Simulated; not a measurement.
The numbers below are computed, except where a source is named.
Effect of the nuclear size on neutral oganesson, [Rn] 5f14 6d10 7s2 7p6. Level of theory: Dirac Kohn-Sham, BLYP, spin-unpolarised, spherical densities, finite nucleus; Fermi nuclear charge, rms radius 6.14 fm (a radial shooting solver on a logarithmic mesh with Libxc functionals). The rms radius is varied about that value; shifts are against it.

| rms radius (fm) | total energy shift (eV) | density at nucleus (e/bohr^3) | 1s1/2 shift (meV) | 2s1/2 shift (meV) | 6s1/2 shift (meV) | 6p1/2 shift (meV) | 7s1/2 shift (meV) | 7p1/2 shift (meV) | 7p3/2 shift (meV) |
|---|---|---|---|---|---|---|---|---|---|
| 5.2395 | -1390 | 7.232e+07 | -476000 | -110000 | -638 | -124 | -112 | -15.1 | 4.23 |
| 5.626 | -788 | 6.7e+07 | -270000 | -62200 | -361 | -70.4 | -63.2 | -8.56 | 2.40 |
| 6.1352 | 0 | 6.104e+07 | 0.000 | 0.000 | 0.000 | 0.000 | 0.000 | 0.000 | 0.000 |
| 6.7303 | 916 | 5.526e+07 | 314000 | 72100 | 419 | 82.1 | 73.2 | 9.99 | -2.81 |
| 6.8898 | 1160 | 5.388e+07 | 398000 | 91300 | 530 | 104 | 92.7 | 12.7 | -3.56 |

Slopes of the eigenvalues against <r^2> in GHz/fm^2, as finite differences over the two radii next to the reference (eigenvalue slopes, not the field-shift constants of lines): 1s1/2 1.04e+07, 2s1/2 2380000, 6s1/2 13800, 6p1/2 2700, 7s1/2 2420, 7p1/2 329, 7p3/2 -92.3.

Run times: 5 timed runs behind this took 0.21 to 0.22 s of wall time each (median 0.21 s), on one thread (processor not recorded).
